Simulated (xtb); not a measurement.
Input for xtb:
```
$ xtb mol.xyz --gfn 1 --chrg -1 --etemp 5000 --json

# file mol.xyz
3

O      0.05490534     0.78093785    -0.03251581
O      0.03987144    -0.67586595    -0.02806914
H     -0.75821429    -0.84057518     0.48467963
```

Problem. What does this run give for the partial charges in atom order, HOMO-LUMO gap, total energy (a free energy at this electronic temperature)?

Solution. 
```
Item                                                                              Result
-----------------------------------------------------------  ---------------------------
partial charges in atom order                                O1 -0.75, O2 -0.49, H3 0.24
HOMO-LUMO gap                                                                    5.85 eV
total energy (a free energy at this electronic temperature)                 -9.995136 Ha
```
